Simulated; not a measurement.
Species: BH2I, charge 0, singlet. BH2I (SMILES BI).
B3LYP-D3(BJ)/def2-TZVP minimum from the program:
```xyz
4

B     -1.0241    -1.5137     0.2803
H     -0.6576    -2.2800     1.1030
H     -1.9989    -1.6464    -0.3760
I      0.1467     0.2169    -0.0402
```
Charge 0, spin multiplicity 1.

Total energies in def2-TZVPP, 12 correlated electrons, 10 frozen orbitals. Open shells are spin-unrestricted; no spin-orbit coupling. Cores are frozen in correlated methods (noble-gas shells, and filled d and f shells in the p block). Past Kr the def2 sets carry scalar-relativistic core potentials. Spin-orbit terms, left out, reach several kcal/mol for Br and I, and more for heavier atoms.

| method | program | energy (Eh) | minus CCSDT(Q) (mEh) |
|---|---|---|---|
| HF | unnamed code | -322.52288 | 283.57 |
| MP2 | unnamed code | -322.76532 | 41.13 |
| CCSD | unnamed code | -322.79430 | 12.15 |
| CCSD(T) | unnamed code | -322.80503 | 1.42 |
| CCSDT(Q) | unnamed code | -322.80645 | 0.00 |

Rough core times of the program's runs on a shared machine: CCSD(T) under 20 s, CCSDT(Q) 5 min.
